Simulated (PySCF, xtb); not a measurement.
Al2(mu-NH2)2(Br)4 (Al₂Br₄H₄N₂), SMILES [NH2][Al]([Br])[Br].[NH2][Al]([Br])[Br] (of the two monomers; the molecule is their bridged dimer), neutral, multiplicity 1. Other conformers were not sampled.

Harmonic wavenumbers (cm⁻¹) from GFN2-xTB (xtb 6.7.1) at its own minimum, in rising order: 13, 35, 49, 68, 79, 119, 146, 147, 160, 169, 307, 363, 380, 391, 434, 458, 504, 522, 540, 580, 609, 638, 797, 818, 1436, 1441, 3228, 3231, 3255, 3265.

**Question.** What does PySCF 2.14.0 with B3LYP-D3(BJ)/def2-SVP give at its own minimum? (An estimate is asked for; the answer gives what the named calculation found.)

**Answer.** 21, 39, 61, 68, 96, 123, 176, 178, 187, 207, 299, 451, 459, 466, 494, 550, 560, 615, 638, 705, 778, 837, 864, 887, 1540, 1550, 3485, 3485, 3555, 3555. Paired by order, the mean absolute difference is 92 cm⁻¹ and the zero-point energies are 34.6 and 38.5 kcal/mol.
